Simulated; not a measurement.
A set of 12 reactions (redistribution), with CCSD(T)/CBS values in kJ/mol:

| reaction | ΔE |
| --- | --- |
| `C[C](=O)[SnH3]` + `BN=C=O` → `O=C=[N][SnH3]` + `BC(C)=O` | 33.9 |
| `[CH3][In]([CH3])[F]` + `N/C=C/[SiH3]` → `[CH3][In]([CH3])[NH2]` + `F/C=C/[SiH3]` | 102.0 |
| `[Cl][Ga]([Cl])[Cl]` + `O=C=NB(F)F` → `O=C=[N][Ga]([Cl])[Cl]` + `FB(F)Cl` | 54.3 |
| `B[SiH](B)O` + `OC(F)[SiH3]` → `BC(O)[SiH3]` + `B[SiH](O)F` | -245.5 |
| `CB(F)O[SiH3]` + `CO[SiH2]S[SiH3]` → `COB(F)O[SiH3]` + `C[SiH2]S[SiH3]` | -21.2 |
| `C[B]([GaH2])CO` + `N[SiH2][TeH]` → `C[B]([GaH2])[TeH]` + `N[SiH2]CO` | 13.9 |
| `CO[SiH](F)[O][GeH3]` + `[OH][GaH][SH]` → `O[SiH](F)[O][GeH3]` + `C[O][GaH][SH]` | 3.3 |
| `CO[SiH](F)OC` + `N#C[SiH2]P` → `CO[SiH](F)C#N` + `CO[SiH2]P` | 28.0 |
| `B[SiH](B)O` + `[SiH3]CS` → `B[SiH](O)[SiH3]` + `BCS` | -26.0 |
| `O=CB[SiH2]F` + `C=CB(S)Cl` → `C=CB(S)[SiH2]F` + `O=CBCl` | -0.5 |
| `[F][Sn]([F])([F])[GeH3]` + `[NH2][InH][Cl]` → `[Cl][InH][GeH3]` + `[NH2][Sn]([F])([F])[F]` | 24.8 |
| `BO[SiH3]` + `C=[CH][SnH2][Cl]` → `BC=C` + `[SiH3][O][SnH2][Cl]` | 58.8 |

Computed with an electronic-structure code on PBE0-D4/def2-TZVP structures; ΔE is electronic, products minus reactants. CBS: MP2 limit from def2 TZ/QZ plus the TZ coupled-cluster correction, frozen cores. Double bonds are as drawn, so ΔE can hold a change between cis and trans. Functionals use def2-TZVPP. B3LYP here is the variant with VWN-RPA as its local correlation; programs differ in this. Elements past krypton have def2 core potentials. For Ga, Ge, In, Sn, Te outer-core shells are correlated without core-valence functions, which leaves a few kJ/mol of doubt a bond. Scalar relativity is left out up to krypton. One conformer a species, not always the lowest. Close contacts that the SMILES don't draw, and that count in the energies: O···B 1.75 Å in `BC(C)=O`; O···Ga 2.33 Å in `C[B]([GaH2])CO`; B···O 1.95 Å in `O=CB[SiH2]F`.

**Question.** Give the mean, mean absolute and largest difference (level minus CCSD(T)/CBS, kJ/mol) for: PBE-D4, PBE0-D4, B3LYP-D4, ωB97X-V, ωB97M-V, PBE, r2SCAN, B3LYP, HF/def2-TZVPP, MP2/def2-TZVPP, SCS-MP2/def2-TZVPP, CCSD(T)/def2-TZVPP, SCS-MP2/def2-QZVPP, MP2/CBS(def2). (An estimate is asked.)

**Answer.** The program gave:
```json
{"level": "PBE-D4", "mean": "3.8", "mean absolute": "5.9", "largest": "19.7"}
{"level": "PBE0-D4", "mean": "2.6", "mean absolute": "4.9", "largest": "13.3"}
{"level": "B3LYP-D4", "mean": "3.7", "mean absolute": "4.7", "largest": "15.1"}
{"level": "ωB97X-V", "mean": "2.2", "mean absolute": "3.3", "largest": "13.7"}
{"level": "ωB97M-V", "mean": "2.0", "mean absolute": "2.6", "largest": "10.3"}
{"level": "PBE", "mean": "4.1", "mean absolute": "6.4", "largest": "21.3"}
{"level": "r2SCAN", "mean": "3.3", "mean absolute": "5.1", "largest": "12.4"}
{"level": "B3LYP", "mean": "4.2", "mean absolute": "5.4", "largest": "13.8"}
{"level": "HF/def2-TZVPP", "mean": "2.2", "mean absolute": "8.3", "largest": "-19.3"}
{"level": "MP2/def2-TZVPP", "mean": "-1.2", "mean absolute": "3.1", "largest": "-12.5"}
{"level": "SCS-MP2/def2-TZVPP", "mean": "-0.8", "mean absolute": "1.8", "largest": "-3.9"}
{"level": "CCSD(T)/def2-TZVPP", "mean": "-0.6", "mean absolute": "2.3", "largest": "-5.4"}
{"level": "SCS-MP2/def2-QZVPP", "mean": "-0.6", "mean absolute": "1.8", "largest": "-7.3"}
{"level": "MP2/CBS(def2)", "mean": "-0.5", "mean absolute": "3.4", "largest": "-17.0"}
```

The largest T1 diagnostic in the set is 0.019, for `O=CB[SiH2]F` (customary mark 0.02).

CCSD(T)/CBS is a level of theory with its own doubt, and the functionals carry their triple-zeta basis error, so these figures describe this set and don't rank the functionals.

Wall times of runs on species here (4 to 13 atoms): PBE-D4/def2-TZVPP single point (47 runs), 0.95 to 7.5 s each on 2 to 4 threads, plus one NVIDIA H100 GPU for 3 of the runs; B3LYP-D4/def2-TZVPP single point (47 runs), 1.2 to 9.5 s each on 2 to 4 threads, plus one NVIDIA H100 GPU for 3 of the runs; B97M-V/def2-TZVPP single point (43 runs), 2.8 to 17 s each on 2 to 4 threads, plus one NVIDIA H100 GPU for 3 of the runs; CCSD(T)/def2-QZVPP single point, 17 s on one NVIDIA H100 GPU, with 2 threads; PBE0-D4/def2-TZVP relaxation (47 runs), 7.5 s to 2.7 min each on 2 to 4 threads, plus one NVIDIA H100 GPU for 3 of the runs; PBE0-D4/def2-TZVP vibrational analysis (42 runs), 17 s to 3.7 min each on 2 to 4 threads, plus one NVIDIA H100 GPU for 2 of the runs. They ran on various AMD EPYC, Arm Neoverse and Intel Xeon processors (where recorded). Some hosts and some GPUs were shared with other jobs. The program was a development build.
